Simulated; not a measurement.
A set of 12 reactions (redistribution), with CCSD(T)/CBS values in kJ/mol:

```csv
reaction,ΔE
`B[SiH](B)O` + `CBCCF` → `BCCBC` + `B[SiH](O)F`,-244.5
`O=CB[SiH2]F` + `C[SiH2][O][GeH3]` → `O=C[BH][GeH3]` + `C[SiH2]O[SiH2]F`,-112.2
`OB(O)O[SiH3]` + `[OH][Al]([F])[O][SiH3]` → `OB(F)O[SiH3]` + `[OH][Al]([OH])[O][SiH3]`,31.7
`[O]1[SiH2][SnH2]1` + `C[O][Ga]([CH3])[NH2]` → `N[SiH]1[O][SnH2]1` + `C[O][GaH][CH3]`,-35.2
`C[SiH](O)CS` + `[OH][GeH2][O][SiH3]` → `C[SiH](O)[O][GeH2][OH]` + `[SiH3]CS`,-24.1
`BN([SiH3])[SiH2]C` + `C[SiH](O)[SiH3]` → `B[SiH](O)[SiH3]` + `C[SiH2]N(C)[SiH3]`,236.8
`C[O][Ge][OH]` + `N[Si](O)(Cl)Cl` → `[NH2][Ge][OH]` + `CO[Si](O)(Cl)Cl`,-12.7
`FC([SiH3])[SeH]` + `NC#[C][GeH3]` → `NC#C[SeH]` + `F[CH]([SiH3])[GeH3]`,48.1
`C=[C]1[O][AlH]1` + `[BH2][AlH][O][SiH2]C` → `C=[C]1[O][Al]1[CH3]` + `[BH2][AlH][O][SiH3]`,-4.4
`C#C[SiH2][AlH][SiH3]` + `O[SiH](F)[SiH2]Cl` → `O[SiH](F)[SiH2][SiH3]` + `C#C[SiH2][AlH][Cl]`,-66.8
`CC(C)[NH][Hf]([F])([Cl])[Cl]` + `ClC1=C[SiH2]1` → `CC(C)[NH][Hf]([Cl])([Cl])[Cl]` + `FC1=C[SiH2]1`,44.5
`[AlH2][SiH3]` + `C[O][GeH2][OH]` → `C[O][GeH2][AlH2]` + `O[SiH3]`,-63.4
```

Computed with an electronic-structure code on PBE0-D4/def2-TZVP structures; ΔE is electronic, products minus reactants. CBS: MP2 limit from def2 TZ/QZ plus the TZ coupled-cluster correction, frozen cores. This one scheme is used for every species. Functionals use def2-TZVPP. B3LYP here is the variant with VWN-RPA as its local correlation; programs differ in this. Elements past krypton have def2 core potentials. For Ga, Ge, Hf, Se, Sn outer-core shells are correlated without core-valence functions, which leaves a few kJ/mol of doubt a bond. Scalar relativity is left out up to krypton. One conformer a species, not always the lowest. Close contacts that the SMILES don't draw, and that count in the energies: B···O 1.95 Å in `O=CB[SiH2]F`.

(1) Give the mean, mean absolute and largest difference (level minus CCSD(T)/CBS, kJ/mol) for: r2SCAN-D4, PBE0-D4, B3LYP-D4, B2PLYP, PBE0, B3LYP, HF/def2-TZVPP, SCS-MP2/def2-TZVPP, CCSD/def2-TZVPP, HF/def2-QZVPP, MP2/def2-QZVPP, HF/CBS(def2), MP2/CBS(def2), CCSD/CBS(def2). (Best estimate.)

The largest T1 diagnostic in the set is 0.019, for `O=CB[SiH2]F` (customary mark 0.02).

CCSD(T)/CBS is a level of theory with its own doubt, and the functionals carry their triple-zeta basis error, so these figures describe this set and don't rank the functionals.

Answers

(1) The calculation gave: 
```csv
level,mean,mean absolute,largest
r2SCAN-D4,0.9,5.5,16.8
PBE0-D4,1.2,6.9,19.1
B3LYP-D4,-1.3,4.2,12.6
B2PLYP,-0.9,3.0,-6.8
PBE0,1.2,6.7,19.9
B3LYP,-1.6,5.4,14.3
HF/def2-TZVPP,-5.8,7.4,-40.6
SCS-MP2/def2-TZVPP,-0.3,2.8,-7.0
CCSD/def2-TZVPP,-1.0,2.5,-9.1
HF/def2-QZVPP,-5.8,7.0,-40.1
MP2/def2-QZVPP,-0.1,3.7,-17.2
HF/CBS(def2),-5.8,7.0,-40.1
MP2/CBS(def2),-0.3,4.0,-18.1
CCSD/CBS(def2),-1.3,1.5,-8.6
```

Wall-clock times of runs on species here (6 to 16 atoms): PBE0-D4/def2-TZVPP single point (48 runs), 1 to 10 s each on 2 to 5 threads, plus one NVIDIA H100 GPU for 7 of the runs; r2SCAN-D4/def2-TZVPP single point (48 runs), 1.8 to 13 s each on 2 to 5 threads, plus one NVIDIA H100 GPU for 7 of the runs; PBE0-D4/def2-TZVP relaxation (48 runs), 5.5 s to 4 min each on 2 to 5 threads, plus one NVIDIA H100 GPU for 9 of the runs; PBE0-D4/def2-TZVP vibrational analysis (35 runs), 22 s to 5 min each on 2 to 5 threads, plus one NVIDIA H100 GPU for 5 of the runs. They ran on various AMD EPYC, Arm Neoverse and Intel Xeon processors (where recorded). Some hosts and some GPUs were shared with other jobs. The program was a development build.
